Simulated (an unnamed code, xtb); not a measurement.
## Two isomers of C3H8Zn

Structure X: `C[CH](C)[ZnH]`, a singlet. Structure Y: `C[CH2][Zn][CH3]`, a singlet. Both are isolated molecules in the gas phase, relaxed with PBE0-D3(BJ)/def2-SVP.

Quicker runs give these differences E(Y) − E(X): GFN2-xTB +0.778 eV; HF/STO-3G +0.628 eV (at GFN2-xTB geometries); r2SCAN-D4/def2-SVP −0.385 eV (at GFN2-xTB geometries).

Task: Which of the two would you expect CCSD(T)/def2-SVP + ΔMP2/def2-TZVPP electronic energies to favour?

Result: Structure Y; the calculation gives E(Y) − E(X) = −0.376 eV.

Level by level:

| level | geometry | E(Y) − E(X) (eV) | departure from the last row (eV) | job, with rough time for the two |
| --- | --- | --- | --- | --- |
| GFN2-xTB | GFN2-xTB | +0.778 | +1.154 | optimisation |
| HF/STO-3G | GFN2-xTB | +0.628 | +1.004 | single point, 1 s |
| r2SCAN-D4/def2-SVP | GFN2-xTB | −0.385 | −0.008 | single point, 2.1 s |
| PBE0-D3(BJ)/def2-SVP | PBE0-D3(BJ)/def2-SVP | −0.341 | +0.035 | optimisation, 23 s |
| HF/def2-SVP | PBE0-D3(BJ)/def2-SVP | −0.297 | +0.079 | part of the CCSD(T) run |
| MP2/def2-SVP | PBE0-D3(BJ)/def2-SVP | −0.392 | −0.016 | part of the CCSD(T) run |
| CCSD(T)/def2-SVP | PBE0-D3(BJ)/def2-SVP | −0.341 | +0.035 | single point |
| CCSD(T)/def2-SVP + ΔMP2/def2-TZVPP | PBE0-D3(BJ)/def2-SVP | −0.376 |  | single point, 27 s |

As drawn, Y has 1 C–Zn, 1 C–H in place of 1 C–C, 1 Zn–H.

GFN2-xTB, HF/STO-3G put the two in the other order. The largest departure from CCSD(T)/def2-SVP + ΔMP2/def2-TZVPP is that of GFN2-xTB, 1.154 eV. A small imaginary or near-zero mode remains, so no thermal terms are given. The last row adds to CCSD(T) the change of the MP2 difference between the two basis sets, here −0.035 eV.

The correlated steps freeze 8 core orbitals; the last core shell of Zn is correlated, in a basis made for valence electrons. Codes used: unnamed code, xtb 6.7.1; the last row on 2 threads of Intel(R) Xeon(R) 6975P-C (Granite Rapids) on a shared host.
